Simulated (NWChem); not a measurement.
|  | SMILES | formula | geometry optimised at |
|---|---|---|---|
| A | [SH][Al]([F])[O]C | CH4AlFOS | PBE0/def2-SVP |
| B | [MoH4]([Cl])[Cl] | MoH4Cl2 | PBE0/def2-SVP |
| C | [F][Ge]([Cl])([Cl])[F] | GeCl2F2 | PBE0/def2-SVP |
| D | F[Se]I | SeIF | PBE-D3(BJ)/def2-SVP |

**Question.** Rank by dipole moment, lowest first, as NWChem gives it at M06/def2-SVP; def2 core potentials past Kr. Flexible species stand in one conformer each, which need not be the lowest.

**Answer.** B (0.48 D), A (0.84 D), C (1.38 D), D (1.98 D)
